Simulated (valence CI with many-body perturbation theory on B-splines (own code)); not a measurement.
**E1 transitions of Rf⁷²⁺**

Calculated by relativistic CI+MBPT: four valence electrons over a frozen Dirac-Fock core [Ar] 3d10, a basis of 11 s, 11 p, 10 d, 8 f, 5 g, 2 h functions for each j, with the one-electron correlation potential Σ1, the two-electron term Σ2, the three-electron term Σ3, Breit, model QED; selected CI, second order for the rest, scaled by the run's own slope (own B-spline code, finite nucleus).

The last digits are not significant, and no measured levels were compared; by estimate large intervals hold to a few tenths of a per cent, small ones and those within an open d or f shell to about a per cent. Among the levels kept, up to 610 cm⁻¹ of a level comes from second order outside the variational space, and about a tenth of that is noise between levels of different J, which matters for small intervals.

Lines 101 to 150 of 571 in falling wavelength, among levels below 2241.2 eV, chosen from the strongest by gf and those to the six lowest levels. Wavelengths and rates use the calculated energies. Electric multipoles are in the length gauge, E1 and E2 with the static RPA response of the core. Weak lines are less certain than strong ones. Lines between different terms over intervals too small for the method are left out, as are lines whose strength nearly cancels. Where a level lies close to another of its J and parity, the split of strength between their lines is uncertain. The highest levels of a list are the least certain.

Levels are named by their leading jj configuration (3d3/2^4 stands for four electrons in 3d with j = 3/2), which in mixed levels can hold well under half, so a name can repeat and another be missing. Letters in brackets count levels of one name in rising energy.

```
λ vac (Å)                           Upper                           Lower   A (s⁻¹)  log gf  Branch %
    39.97          (4s^2 4d3/2 4f7/2) J=4          (4s^2 4p3/2 4f5/2) J=3  1.19e+11   -0.59       0.6
    39.97          (4s^2 4p3/2 4f7/2) J=4          (4s^2 4p3/2 4d5/2) J=3  2.33e+11   -0.30      16.0
    39.86      (4s 4p1/2 4p3/2 4f7/2) J=1      (4s 4p1/2 4p3/2 4d5/2) J=0  2.26e+11   -0.79      21.9
    39.69          (4s^2 4d3/2 4f7/2) J=3          (4s^2 4p3/2 4f5/2) J=2  8.47e+10   -0.85       0.4
    39.32          (4s^2 4p3/2 4f7/2) J=2          (4s^2 4p3/2 4d5/2) J=1  3.72e+11   -0.37      40.8
    39.13  (4s 4p1/2 4p3/2 4f7/2) J=2 [b]  (4s 4p1/2 4p3/2 4d5/2) J=1 [b]  2.34e+11   -0.57      11.7
    39.13  (4s 4p1/2 4p3/2 4f7/2) J=4 [a]  (4s 4p1/2 4p3/2 4d5/2) J=3 [a]  2.02e+11   -0.38       3.9
    39.04  (4s 4p1/2 4p3/2 4f7/2) J=4 [b]  (4s 4p1/2 4p3/2 4d5/2) J=4 [b]  1.19e+11   -0.61       8.0
    39.00          (4s 4p1/2^2 4d5/2) J=3          (4s^2 4p1/2 4d3/2) J=2  3.54e+08   -3.25       0.0
    39.00  (4s 4p1/2 4p3/2 4f7/2) J=5 [b]  (4s 4p1/2 4p3/2 4d5/2) J=4 [b]  2.03e+11   -0.29      24.9
    38.98          (4s 4p1/2^2 4f7/2) J=3          (4s 4p1/2^2 4d5/2) J=2  5.25e+11   -0.08      73.8
    38.97  (4s 4p1/2 4p3/2 4f7/2) J=2 [c]  (4s 4p1/2 4p3/2 4d5/2) J=1 [c]  2.53e+11   -0.54       2.8
    38.95  (4s 4p1/2 4p3/2 4f7/2) J=2 [a]  (4s 4p1/2 4p3/2 4d5/2) J=1 [a]  3.74e+11   -0.37      14.2
    38.75  (4s 4p1/2 4p3/2 4f7/2) J=3 [b]  (4s 4p1/2 4p3/2 4d5/2) J=2 [b]  3.21e+11   -0.30      15.3
    38.71  (4s 4p1/2 4p3/2 4f7/2) J=3 [d]  (4s 4p1/2 4p3/2 4d5/2) J=2 [c]  2.66e+11   -0.38       2.0
    38.55          (4s^2 4p1/2 4f7/2) J=4          (4s^2 4p1/2 4d5/2) J=3  5.32e+11    0.03      99.9
    38.54  (4s 4p1/2 4p3/2 4f7/2) J=4 [b]  (4s 4p1/2 4p3/2 4d5/2) J=3 [b]  2.56e+11   -0.29      17.1
    38.41  (4s 4p1/2 4p3/2 4f7/2) J=3 [a]  (4s 4p1/2 4p3/2 4d5/2) J=2 [a]  2.55e+11   -0.40      10.7
    38.37          (4s^2 4d3/2 4f7/2) J=2          (4s^2 4d3/2 4d5/2) J=1  4.87e+11   -0.27       2.3
    38.37          (4s^2 4p1/2 4f7/2) J=3          (4s^2 4p1/2 4d5/2) J=2  6.33e+11   -0.01      92.5
    38.33  (4s 4p1/2 4p3/2 4f7/2) J=3 [a]              (4s^2 4d3/2^2) J=2  1.60e+11   -0.61       6.7
    38.28          (4s^2 4d3/2 4f7/2) J=3          (4s^2 4d3/2 4d5/2) J=2  3.41e+11   -0.28       1.6
    38.16          (4s 4p1/2^2 4f7/2) J=4          (4s 4p1/2^2 4d5/2) J=3  4.84e+11   -0.02      80.4
    38.10  (4s 4p1/2 4p3/2 4f7/2) J=4 [c]  (4s 4p1/2 4p3/2 4d5/2) J=4 [c]  6.87e+10   -0.87       0.8
    38.06  (4s 4p1/2 4p3/2 4f7/2) J=5 [c]  (4s 4p1/2 4p3/2 4d5/2) J=4 [c]  3.22e+11   -0.11       3.5
    38.04  (4s 4p1/2 4p3/2 4f7/2) J=3 [b]  (4s 4p1/2 4p3/2 4d5/2) J=3 [b]  2.00e+11   -0.52       9.5
    38.01          (4s^2 4p3/2 4f7/2) J=3          (4s^2 4p3/2 4d5/2) J=2  5.54e+11   -0.08      76.6
    37.95  (4s 4p1/2 4p3/2 4f7/2) J=2 [b]  (4s 4p1/2 4p3/2 4d5/2) J=2 [b]  3.20e+11   -0.46      16.1
    37.89          (4s^2 4d3/2 4f7/2) J=4          (4s^2 4d3/2 4d5/2) J=3  3.70e+11   -0.14       1.8
    37.80  (4s 4p1/2 4p3/2 4f7/2) J=2 [c]  (4s 4p1/2 4p3/2 4d5/2) J=1 [b]  1.17e+11   -0.90       1.3
    37.75  (4s 4p1/2 4p3/2 4f7/2) J=4 [c]  (4s 4p1/2 4p3/2 4d5/2) J=3 [c]  1.18e+11   -0.64       1.4
    37.65  (4s 4p1/2 4p3/2 4f7/2) J=3 [c]  (4s 4p1/2 4p3/2 4d5/2) J=3 [c]  1.25e+11   -0.73       1.2
    37.57          (4s^2 4d3/2 4f7/2) J=2          (4s^2 4d3/2 4d5/2) J=2  1.19e+11   -0.90       0.6
    37.49  (4s 4p1/2 4p3/2 4f7/2) J=4 [d]  (4s 4p1/2 4p3/2 4d5/2) J=3 [c]  5.13e+11   -0.01       3.6
    37.46          (4s 4p1/2^2 4d5/2) J=2          (4s^2 4p1/2 4d3/2) J=2  1.88e+09   -2.71       0.1
    37.41          (4s^2 4d3/2 4f7/2) J=5          (4s^2 4d3/2 4d5/2) J=4  4.10e+11   -0.02       2.3
    37.27          (4s^2 4d3/2 4f7/2) J=3          (4s^2 4d3/2 4d5/2) J=3  1.23e+11   -0.75       0.6
    37.13      (4s 4p1/2 4p3/2 4f7/2) J=6      (4s 4p1/2 4p3/2 4d5/2) J=5  5.61e+11    0.18      91.4
    36.99          (4s^2 4p3/2 4f7/2) J=5          (4s^2 4p3/2 4d5/2) J=4  7.54e+11    0.23      99.6
    36.97  (4s 4p1/2 4p3/2 4f7/2) J=4 [c]  (4s 4p1/2 4p3/2 4d5/2) J=4 [b]  8.21e+10   -0.82       1.0
    36.96  (4s 4p1/2 4p3/2 4f7/2) J=2 [a]  (4s 4p1/2 4p3/2 4d5/2) J=2 [a]  1.27e+11   -0.89       4.8
    36.93  (4s 4p1/2 4p3/2 4f7/2) J=5 [c]  (4s 4p1/2 4p3/2 4d5/2) J=4 [b]  2.62e+11   -0.23       2.9
    36.90  (4s 4p1/2 4p3/2 4f7/2) J=5 [a]  (4s 4p1/2 4p3/2 4d5/2) J=4 [a]  6.80e+11    0.18      82.2
    36.75          (4s^2 4p3/2 4f7/2) J=4          (4s^2 4p3/2 4d5/2) J=4  1.82e+11   -0.48      12.5
    36.63  (4s 4p1/2 4p3/2 4f7/2) J=5 [b]      (4s 4p1/2 4p3/2 4d5/2) J=5  1.96e+11   -0.36      24.1
    36.58          (4s^2 4p3/2 4f7/2) J=2          (4s^2 4p3/2 4d5/2) J=2  2.78e+11   -0.56      30.5
    36.28  (4s 4p1/2 4p3/2 4f7/2) J=4 [d]  (4s 4p1/2 4p3/2 4d5/2) J=3 [b]  9.56e+10   -0.77       0.7
    36.11  (4s 4p1/2 4p3/2 4f7/2) J=4 [a]  (4s 4p1/2 4p3/2 4d5/2) J=4 [a]  1.31e+11   -0.64       2.5
    34.05      (4s 4p1/2 4d5/2^2) J=2 [a]  (4s 4p1/2 4p3/2 4d5/2) J=1 [c]  1.68e+11   -0.83       5.1
    33.68  (4s 4p1/2 4p3/2 4d5/2) J=1 [a]      (4s 4p1/2 4p3/2^2) J=1 [b]  2.45e+11   -0.90      12.5
```

Problem. How does gf follow from A for the line at 38.16 Å?

Solution. gf = 1.4992 × (2J+1)_upper × A / σ², with σ = 2620590 cm⁻¹ and 2J+1 = 9: gf = 0.951.

Cost: the calculation behind this took 2.5 min on one thread of Arm Neoverse V1. The host was shared with other jobs, which can slow a run.
